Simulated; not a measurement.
Molecular dynamics of ClH5OSi2

Input:

```yaml
crystal:
  periodic: [false, false, false]
  atoms:
    - { symbol: Si, position_ang: [0.317368, -0.096083, 0.112387] }
    - { symbol: Cl, position_ang: [-0.48237, 0.616335, 1.954515] }
    - { symbol: H, position_ang: [1.657465, -0.88179, 0.327714] }
    - { symbol: H, position_ang: [0.464063, 0.96409, -1.013592] }
    - { symbol: O, position_ang: [-0.83475, -1.204555, -0.273732] }
    - { symbol: Si, position_ang: [-1.534955, -2.496911, 0.527203] }
    - { symbol: H, position_ang: [-1.078988, -2.684264, 1.87186] }
    - { symbol: H, position_ang: [-2.976403, -2.081604, 0.578088] }
    - { symbol: H, position_ang: [-1.703469, -3.660272, -0.357484] }
basis:
  gaussian: { orbitals: def2-SVP }
hamiltonian:
  xc: r2scan
  dispersion: d4
md:
  timestep: 0.5
  n_steps: 100
  ensemble: nve
  temperature: 400.0
  initial_velocities: maxwell_boltzmann
  seed: 798431
```

Run as:

```bash
$ dft run input.yaml --threads 2 --pin off --max-ram 3072MiB --backend cpu --events-out ev --progress --plain --runs-dir out
```

It goes on from the last frame of an earlier run, with new velocities.

Output, in part (one step line in 2, the closing report, with atoms numbered from 0):

```
md step     0: t =     0.00 fs  T =   400.0 K  F+E_penalty+E_count = -30395.39710432 eV  E_kin = 0.361928 eV  conserved = -30395.03517632 eV  (26 SCF iters)
md step     2: t =     1.00 fs  T =   440.3 K  F+E_penalty+E_count = -30395.43407434 eV  E_kin = 0.398426 eV  conserved = -30395.03564801 eV  (30 SCF iters)
md step     4: t =     2.00 fs  T =   486.7 K  F+E_penalty+E_count = -30395.47648824 eV  E_kin = 0.440362 eV  conserved = -30395.03612602 eV  (30 SCF iters)
md step     6: t =     3.00 fs  T =   507.3 K  F+E_penalty+E_count = -30395.49535259 eV  E_kin = 0.459006 eV  conserved = -30395.03634654 eV  (30 SCF iters)
md step     8: t =     4.00 fs  T =   488.0 K  F+E_penalty+E_count = -30395.47771636 eV  E_kin = 0.441547 eV  conserved = -30395.03616893 eV  (29 SCF iters)
md step    10: t =     5.00 fs  T =   442.2 K  F+E_penalty+E_count = -30395.43567783 eV  E_kin = 0.400068 eV  conserved = -30395.03560962 eV  (29 SCF iters)
md step    12: t =     6.00 fs  T =   407.6 K  F+E_penalty+E_count = -30395.40378297 eV  E_kin = 0.368772 eV  conserved = -30395.03501090 eV  (30 SCF iters)
md step    14: t =     7.00 fs  T =   422.9 K  F+E_penalty+E_count = -30395.41758529 eV  E_kin = 0.382688 eV  conserved = -30395.03489714 eV  (30 SCF iters)
md step    16: t =     8.00 fs  T =   495.2 K  F+E_penalty+E_count = -30395.48348819 eV  E_kin = 0.448068 eV  conserved = -30395.03541977 eV  (29 SCF iters)
md step    18: t =     9.00 fs  T =   590.5 K  F+E_penalty+E_count = -30395.57041245 eV  E_kin = 0.534264 eV  conserved = -30395.03614846 eV  (29 SCF iters)
md step    20: t =    10.00 fs  T =   660.5 K  F+E_penalty+E_count = -30395.63419183 eV  E_kin = 0.597629 eV  conserved = -30395.03656319 eV  (29 SCF iters)
md step    22: t =    11.00 fs  T =   676.5 K  F+E_penalty+E_count = -30395.64858043 eV  E_kin = 0.612105 eV  conserved = -30395.03647547 eV  (29 SCF iters)
md step    24: t =    12.00 fs  T =   643.3 K  F+E_penalty+E_count = -30395.61805800 eV  E_kin = 0.582059 eV  conserved = -30395.03599939 eV  (29 SCF iters)
md step    26: t =    13.00 fs  T =   592.4 K  F+E_penalty+E_count = -30395.57147568 eV  E_kin = 0.536048 eV  conserved = -30395.03542805 eV  (31 SCF iters)
md step    28: t =    14.00 fs  T =   561.7 K  F+E_penalty+E_count = -30395.54338597 eV  E_kin = 0.508240 eV  conserved = -30395.03514575 eV  (30 SCF iters)
md step    30: t =    15.00 fs  T =   569.8 K  F+E_penalty+E_count = -30395.55091354 eV  E_kin = 0.515564 eV  conserved = -30395.03534929 eV  (29 SCF iters)
md step    32: t =    16.00 fs  T =   603.8 K  F+E_penalty+E_count = -30395.58217962 eV  E_kin = 0.546323 eV  conserved = -30395.03585649 eV  (29 SCF iters)
md step    34: t =    17.00 fs  T =   630.3 K  F+E_penalty+E_count = -30395.60664278 eV  E_kin = 0.570336 eV  conserved = -30395.03630667 eV  (29 SCF iters)
md step    36: t =    18.00 fs  T =   619.2 K  F+E_penalty+E_count = -30395.59667919 eV  E_kin = 0.560243 eV  conserved = -30395.03643664 eV  (29 SCF iters)
md step    38: t =    19.00 fs  T =   561.8 K  F+E_penalty+E_count = -30395.54446890 eV  E_kin = 0.508329 eV  conserved = -30395.03614029 eV  (29 SCF iters)
md step    40: t =    20.00 fs  T =   478.7 K  F+E_penalty+E_count = -30395.46861443 eV  E_kin = 0.433095 eV  conserved = -30395.03551983 eV  (30 SCF iters)
md step    42: t =    21.00 fs  T =   410.7 K  F+E_penalty+E_count = -30395.40656204 eV  E_kin = 0.371576 eV  conserved = -30395.03498579 eV  (29 SCF iters)
md step    44: t =    22.00 fs  T =   392.1 K  F+E_penalty+E_count = -30395.38975913 eV  E_kin = 0.354773 eV  conserved = -30395.03498640 eV  (30 SCF iters)
md step    46: t =    23.00 fs  T =   423.0 K  F+E_penalty+E_count = -30395.41824752 eV  E_kin = 0.382749 eV  conserved = -30395.03549877 eV  (30 SCF iters)
md step    48: t =    24.00 fs  T =   470.7 K  F+E_penalty+E_count = -30395.46193350 eV  E_kin = 0.425882 eV  conserved = -30395.03605151 eV  (29 SCF iters)
md step    50: t =    25.00 fs  T =   498.5 K  F+E_penalty+E_count = -30395.48728599 eV  E_kin = 0.451025 eV  conserved = -30395.03626054 eV  (29 SCF iters)
md step    52: t =    26.00 fs  T =   491.2 K  F+E_penalty+E_count = -30395.48053260 eV  E_kin = 0.444441 eV  conserved = -30395.03609160 eV  (29 SCF iters)
md step    54: t =    27.00 fs  T =   459.2 K  F+E_penalty+E_count = -30395.45124035 eV  E_kin = 0.415538 eV  conserved = -30395.03570194 eV  (26 SCF iters)
md step    56: t =    28.00 fs  T =   428.6 K  F+E_penalty+E_count = -30395.42307123 eV  E_kin = 0.387765 eV  conserved = -30395.03530580 eV  (30 SCF iters)
md step    58: t =    29.00 fs  T =   425.3 K  F+E_penalty+E_count = -30395.41996777 eV  E_kin = 0.384819 eV  conserved = -30395.03514831 eV  (30 SCF iters)
md step    60: t =    30.00 fs  T =   459.4 K  F+E_penalty+E_count = -30395.45104242 eV  E_kin = 0.415659 eV  conserved = -30395.03538360 eV  (30 SCF iters)
md step    62: t =    31.00 fs  T =   515.1 K  F+E_penalty+E_count = -30395.50194602 eV  E_kin = 0.466049 eV  conserved = -30395.03589719 eV  (31 SCF iters)
md step    64: t =    32.00 fs  T =   558.8 K  F+E_penalty+E_count = -30395.54199000 eV  E_kin = 0.505626 eV  conserved = -30395.03636404 eV  (30 SCF iters)
md step    66: t =    33.00 fs  T =   560.5 K  F+E_penalty+E_count = -30395.54360740 eV  E_kin = 0.507131 eV  conserved = -30395.03647677 eV  (30 SCF iters)
md step    68: t =    34.00 fs  T =   513.9 K  F+E_penalty+E_count = -30395.50112868 eV  E_kin = 0.465021 eV  conserved = -30395.03610734 eV  (30 SCF iters)
md step    70: t =    35.00 fs  T =   445.0 K  F+E_penalty+E_count = -30395.43806222 eV  E_kin = 0.402623 eV  conserved = -30395.03543922 eV  (30 SCF iters)
md step    72: t =    36.00 fs  T =   397.6 K  F+E_penalty+E_count = -30395.39472560 eV  E_kin = 0.359742 eV  conserved = -30395.03498311 eV  (26 SCF iters)
md step    74: t =    37.00 fs  T =   401.1 K  F+E_penalty+E_count = -30395.39810463 eV  E_kin = 0.362964 eV  conserved = -30395.03514035 eV  (30 SCF iters)
md step    76: t =    38.00 fs  T =   445.9 K  F+E_penalty+E_count = -30395.43919578 eV  E_kin = 0.403461 eV  conserved = -30395.03573515 eV  (31 SCF iters)
md step    78: t =    39.00 fs  T =   493.5 K  F+E_penalty+E_count = -30395.48278280 eV  E_kin = 0.446538 eV  conserved = -30395.03624526 eV  (30 SCF iters)
md step    80: t =    40.00 fs  T =   509.6 K  F+E_penalty+E_count = -30395.49745490 eV  E_kin = 0.461093 eV  conserved = -30395.03636240 eV  (29 SCF iters)
md step    82: t =    41.00 fs  T =   485.2 K  F+E_penalty+E_count = -30395.47509474 eV  E_kin = 0.438982 eV  conserved = -30395.03611225 eV  (30 SCF iters)
md step    84: t =    42.00 fs  T =   437.0 K  F+E_penalty+E_count = -30395.43105343 eV  E_kin = 0.395411 eV  conserved = -30395.03564269 eV  (30 SCF iters)
md step    86: t =    43.00 fs  T =   397.4 K  F+E_penalty+E_count = -30395.39478730 eV  E_kin = 0.359615 eV  conserved = -30395.03517202 eV  (30 SCF iters)
md step    88: t =    44.00 fs  T =   398.0 K  F+E_penalty+E_count = -30395.39511793 eV  E_kin = 0.360098 eV  conserved = -30395.03501943 eV  (30 SCF iters)
md step    90: t =    45.00 fs  T =   448.1 K  F+E_penalty+E_count = -30395.44081772 eV  E_kin = 0.405434 eV  conserved = -30395.03538373 eV  (27 SCF iters)
md step    92: t =    46.00 fs  T =   523.6 K  F+E_penalty+E_count = -30395.50982525 eV  E_kin = 0.473770 eV  conserved = -30395.03605549 eV  (31 SCF iters)
md step    94: t =    47.00 fs  T =   580.5 K  F+E_penalty+E_count = -30395.56185997 eV  E_kin = 0.525285 eV  conserved = -30395.03657469 eV  (30 SCF iters)
md step    96: t =    48.00 fs  T =   584.9 K  F+E_penalty+E_count = -30395.56580150 eV  E_kin = 0.529198 eV  conserved = -30395.03660329 eV  (31 SCF iters)
md step    98: t =    49.00 fs  T =   535.5 K  F+E_penalty+E_count = -30395.52061421 eV  E_kin = 0.484525 eV  conserved = -30395.03608924 eV  (31 SCF iters)
md step   100: t =    50.00 fs  T =   467.3 K  F+E_penalty+E_count = -30395.45812831 eV  E_kin = 0.422789 eV  conserved = -30395.03533898 eV  (26 SCF iters)
Total energy: -30395.45813832 eV, -1117.0124838017 hartree
Atom 0 at     0.184947    -0.090444     0.080800 Å, force    -0.057710     1.049092     2.446316 eV/Å
Atom 1 at    -0.409591     0.651810     2.034308 Å, force     0.031633    -0.459038    -1.036038 eV/Å
Atom 2 at     1.546206    -0.404270     0.364553 Å, force     1.262460    -0.321803    -0.124536 eV/Å
Atom 3 at     0.004490     1.055960    -0.742251 Å, force    -0.243829     0.750606    -1.042872 eV/Å
Atom 4 at    -0.633185    -1.403974    -0.353745 Å, force    -0.022803    -0.584035    -0.591479 eV/Å
Atom 5 at    -1.597968    -2.464023     0.486641 Å, force     0.172530    -0.566303     1.292289 eV/Å
Atom 6 at    -1.272356    -2.293374     2.002009 Å, force    -0.375514    -0.211911    -1.025750 eV/Å
Atom 7 at    -2.925225    -1.932277     0.126808 Å, force    -0.516598    -0.445349     0.150424 eV/Å
Atom 8 at    -1.304059    -3.925723     0.129418 Å, force    -0.250169     0.788741    -0.068354 eV/Å
Dipole moment:    -0.000816    -0.250976    -0.317659 e Å
```

The run went to its last step. The conserved energy stayed within 0.17 meV per atom of its start (net change -0.018 meV per atom), so the integration is sound. A run of 0.05 ps of so small a system gives no equilibrium averages.

The same pairs are bonded in the first frame and the last. Pairs count as bonded within 1.25 times the sum of covalent radii (0.12 Å more for H–H).

Last frame:

```xyz
9
Properties=species:S:1:pos:R:3
Si 0.185 -0.090 0.081
Cl -0.410 0.652 2.034
H 1.546 -0.404 0.365
H 0.004 1.056 -0.742
O -0.633 -1.404 -0.354
Si -1.598 -2.464 0.487
H -1.272 -2.293 2.002
H -2.925 -1.932 0.127
H -1.304 -3.926 0.129
```

The run took 5.6 min on 2 threads of Arm Neoverse V1, on a shared host, peak memory 0.14 GiB.
